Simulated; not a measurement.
The numbers below are computed, except where a source is named.
Np53+, 40 electrons, occupied as [Kr] 4d4 (the NIST ground configuration).

Level of theory: Dirac Kohn-Sham, PBE, spin-unpolarised, spherical densities, point nucleus; open shells are shared between the two j in proportion to 2j + 1 (a radial shooting solver on a logarithmic mesh with Libxc functionals).

Energy parts (Ry):
part                        energy
total                  -53581.7232
kinetic                 67111.1022
electron-nucleus      -130429.0746
Hartree                 10482.8051
exchange-correlation     -746.5559

Orbitals (lengths in bohr, moments of r in powers of bohr; <r^-3> diverges for s and p1/2; r(max) is where P^2 peaks):
orbital  occ.  eigenvalue (Ry)  <r^-3>    r(max)       <r^4>      <r>
1s1/2       2        -8948.194       -  0.007951   1.843e-07  0.01342
2s1/2       2        -1845.200       -   0.04770  0.00002481  0.05551
2p1/2       2        -1786.928       -   0.03396  0.00001417  0.04491
2p3/2       4        -1489.562   36800   0.04302  0.00002720  0.05526
3s1/2       2        -614.7896       -    0.1341   0.0008409   0.1432
3p1/2       2        -589.0705       -    0.1240   0.0007091   0.1344
3p3/2       4        -518.5071    9467    0.1416    0.001117   0.1521
3d3/2       4        -479.1999    1684    0.1087   0.0006933   0.1309
3d5/2       6        -464.8629    1290    0.1133   0.0007881   0.1361
4s1/2       2        -283.2695       -    0.2859     0.01254   0.2899
4p1/2       2        -271.8026       -    0.2804     0.01215   0.2852
4p3/2       4        -248.7420    3212    0.3085     0.01706   0.3117
4d3/2     1.6        -231.4136   569.3    0.2912     0.01527   0.2985
4d5/2     2.4        -226.7250   429.7    0.2986     0.01665   0.3057

The highest occupied level is 4d5/2 at -3084.8 eV. The density falls to 0.001 e/bohr^3 at r = 0.84 bohr.

The run behind this took 0.12 s on one thread (processor not recorded).
